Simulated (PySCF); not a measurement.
**Dipole moment and polarisability of `C#C/C(Cl)=C/C(F)(F)F`**

Compound: C5H2ClF3.
Structure used (GFN2-xTB), in Å, numbered top down from 1:
```
atom  x, y, z in Å
C1     2.9234    0.0190   -0.9460
C2     1.8343   -0.1243   -0.4607
C3     0.5818   -0.3440    0.1496
Cl4    0.5664   -1.5815    1.3507
C5    -0.5096    0.3572   -0.1778
C6    -1.8484    0.1456    0.4527
F7    -2.3301   -1.0963    0.2693
F8    -2.7603    0.9831   -0.0611
F9    -1.8483    0.3548    1.7809
H10    3.8658    0.1641   -1.3857
H11   -0.4696    1.1249   -0.9333
```

Level: PBE0/def2-SVPD (PySCF), static field, nuclei fixed, core orbitals frozen in the response. The polarisability tensor in these axes (au):

```
x   103.85  -5.65 -11.52
y    -5.65  63.63 -10.75
z   -11.52 -10.75  64.68
```

Q: What are the eigenvalues, a third of the trace, and Δα (Δα² = ½Σ(αi − αj)² over the three pairs)?

A: Principal values 50.63, 74.37 and 107.16 au; mean 77.39 au = 11.47 Å³ = 12.76 × 10⁻⁴⁰ C²·m²/J; Δα = 49.16 au (64 % of the mean).

Q: What is the dipole moment, and where does it point?

A: (2.69, 0.82, -1.64) D, 3.26 D in size, pointing from the negative to the positive side. Measured along this direction, the outermost atoms are F9 and F7 at the negative end and H10 at the positive end.

Q: Give the principal axes and the span of the nuclei along them.

A: Largest value along (0.97, -0.06, -0.25), where the nuclei span 6.79 Å; middle along (-0.12, 0.73, -0.67), 3.64 Å; least along (0.22, 0.68, 0.70), 2.15 Å. The response follows the extents in order.

Q: Find the Langevin capture rate constant for H3+ (3.023 u) meeting this molecule (153.980 u), k = 2.342 × 10⁻⁹ cm³/s × √(α in Å³ / reduced mass in u).

A: The reduced mass is 2.97 u, so k = 4.61 × 10⁻⁹ cm³/s. The formula leaves out the permanent dipole, which adds to the capture rate.

Q: What would n − 1 = 2πNα be for an ideal gas of these molecules at 350 K and 1 atm, electronic part alone?

A: N = p/kT = 2.0968 × 10¹⁹ cm⁻³, so n − 1 = 2π × N × 11.47 × 10⁻²⁴ cm³ = 1511 × 10⁻⁶ at long wavelengths, for an ideal gas.

Q: Molar refractivity from α?

A: Lorentz–Lorenz: R = (4π/3)N_A α = 2.5225 cm³/(mol·Å³) × 11.47 Å³ = 28.9 cm³/mol, in the limit of long wavelengths.

Isolated species at its GFN2-xTB geometry, gas phase.

The TDDFT PBE0/def2-SVPD run behind this (11 atoms in its input) took 47 s on one thread (processor not recorded).
